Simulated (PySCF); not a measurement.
Method: delta-SCF UKS SCAN, pcX-2 on the ionised atom, pcseg-1 elsewhere, spin-free X2C (PySCF 2.14.0). Geometries: PBE0-D3(BJ)/def2-SVP; isolated species, one conformer each. Values against the vacuum level.

(1) Order these sites by rising C 1s binding energy.
A. C2 in `[F:1][C:2]([F:3])([F:4])[CH2:5][CH:6]1[CH2:7][GeH2:8][CH2:9]1`
B. C2 in `[CH3:1][CH2:2][B:3]1[CH2:4][CH2:5][CH2:6][CH2:7][CH2:8]1`
C. C1 in `[CH3:1][CH2:2][CH2:3][BH:4][CH:5]1[CH2:6][CH2:7][CH2:8]1`
D. C3 in `[CH3:1][SiH2:2][CH:3]=[O:4]`

Answers

(1) B (289.79 eV), C (290.40 eV), D (293.15 eV), A (297.97 eV).

From the lowest up, the atoms are bonded to: C, 2 H and B (289.79); C and 3 H (290.40); O (double bond), H and Si (293.15); 3 F and C (297.97).

1 of these hole states is spin-contaminated (⟨S²⟩ 0.86, against 0.75; counted from 0.85) and less certain.

Cost: 4 timed runs behind this (inputs of 10 to 23 atoms) took 21 s to 5.5 min of wall time each, on one thread of Arm Neoverse N1 or Intel Xeon at 2.7 GHz (where recorded). Some hosts were shared with other jobs, which can slow a run.
